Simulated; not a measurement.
Reactions of C2H6ClFSi (`FCC[SiH2]Cl`).

Calculated with an electronic-structure code (gas phase, PBE0-D4/def2-TZVP geometries, no zero-point term in ΔE). CCSD(T)/CBS is the MP2 limit (def2-TZVPP, def2-QZVPP) plus CCSD(T) − MP2 in def2-TZVPP, frozen cores. This one scheme is used for every species. Each species was taken in one conformer, which may not be the lowest.

Order these by ΔE at CCSD(T)/CBS, lowest first. (Estimate.)
A. `FCC[SiH2]Cl` + `O[SiH2]O` → `O[SiH](O)C[SiH2]Cl` + `CF`
B. `FCC[SiH2]Cl` + H–F → `FCF` + `C[SiH2]Cl`
C. `FCC[SiH2]Cl` → `FCCCl` + `[SiH2]`
D. `FCC[SiH2]Cl` + `N[SiH2]F` → `F[SiH2]N[SiH2]Cl` + `CCF`

D (-69.6 kJ/mol), A (-59.4 kJ/mol), B (+19.1 kJ/mol), C (+392.9 kJ/mol).

Largest T1 diagnostic: 0.014, for `[SiH2]`.

Wall times of runs on species here: PBE0-D4/def2-TZVP vibrational analysis (9 runs), 0.9 s to 1.9 min each. They ran on 2 to 4 threads of Arm Neoverse V1 (where recorded). Some shared hosts; development build.
